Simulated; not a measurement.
Excited configurations of No I: one electron is placed in a higher orbital outside [Rn] 5f14 7s1. The ground configuration is [Rn] 5f14 7s2. Method: Dirac Kohn-Sham, PBE, spin-unpolarised, spherical densities, point nucleus; open shells are shared between the two j in proportion to 2j + 1; computed with a radial shooting solver on a logarithmic mesh with Libxc functionals. Excitation = E - E(ground); binding = E(ion) - E, where the ion is the core of charge +1; n* = 1/sqrt(2 binding) in atomic units, and the quantum defect is n - n*. Eigenvalue and <r> are those of j = l + 1/2.

| outer orbital | excitation (eV) | binding (eV) | n* | quantum defect | eigenvalue (eV) | <r> (bohr) |
|---|---|---|---|---|---|---|
| 6d | 3.844 | 3.069 | 2.106 | 3.894 | -0.550 | 5.039 |
| 6f | 5.992 | 0.921 | 3.844 | 2.156 | -0.431 | 17.05 |
| 7p | 3.463 | 3.450 | 1.986 | 5.014 | -1.456 | 6.152 |
| 7d | 5.498 | 1.414 | 3.101 | 3.899 | -0.697 | 12.43 |
| 7f | 6.271 | 0.641 | 4.606 | 2.394 | -0.367 | 28.80 |

The Delta-SCF ionisation energy is 6.913 eV (NIST Atomic Spectra Database: 6.626 eV, measured). Self-interaction in the functional shifts the binding energies and quantum defects, so they are the method's values and not measured ones. Spin polarisation and multiplet splitting are left out, so open shells lie too high by an amount that depends on their filling.

Beside tabulated values, note that spin-unpolarised runs miss the spin-polarisation part of the exchange energy of open shells.

Cost: 7 timed runs behind this needed 0.3 to 0.44 s of wall time each (median 0.35 s), on one thread (processor not recorded).
